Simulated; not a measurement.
Excited configurations of the berkelium ion Bk52+: one electron is placed in a higher orbital outside [Kr] 4d8. The ground configuration is [Kr] 4d9. Method: Dirac Kohn-Sham, BLYP, spin-unpolarised, spherical densities, finite nucleus; open shells fill j = l - 1/2 first; Fermi nuclear charge, rms radius 5.82 fm (estimated from 0.836 A^(1/3) + 0.57 fm); computed with a radial shooting solver on a logarithmic mesh with Libxc functionals. Excitation = E - E(ground); binding = E(ion) - E, where the ion is the core of charge +53; n* = 53/sqrt(2 binding) in atomic units. These energies are relativistic, and a one-electron ion of charge +53 with no core already has n* below n in this formula (Dirac formula, point nucleus: 4f5/2 3.989, 5f5/2 4.986, 6s1/2 5.932, 6p1/2 5.932, 7p1/2 6.930).

outer orbital  excitation (eV)  binding (eV)     n*  eigenvalue (eV)
4f5/2                   310.60        2849.0  3.663          -2806.1
5f5/2                   1427.6        1732.0  4.697          -1709.5
6s1/2                   1696.2        1463.4  5.110          -1449.9
6p1/2                   1740.1        1419.5  5.189          -1406.1
7p1/2                   2164.0        995.62  6.196          -986.62

The Delta-SCF ionisation energy is 3159.6 eV (NIST Atomic Spectra Database: 3154 eV, theoretical). Self-interaction in the functional shifts the binding energies and quantum defects, so they are the method's values and not measured ones. Spin polarisation and multiplet splitting are left out, so open shells lie too high by an amount that depends on their filling.

Beside tabulated values, note that spin-unpolarised runs miss the spin-polarisation part of the exchange energy of open shells.

Timing: 7 timed runs behind this needed 0.09 to 0.14 s of wall time each (median 0.1 s), on one thread (processor not recorded).
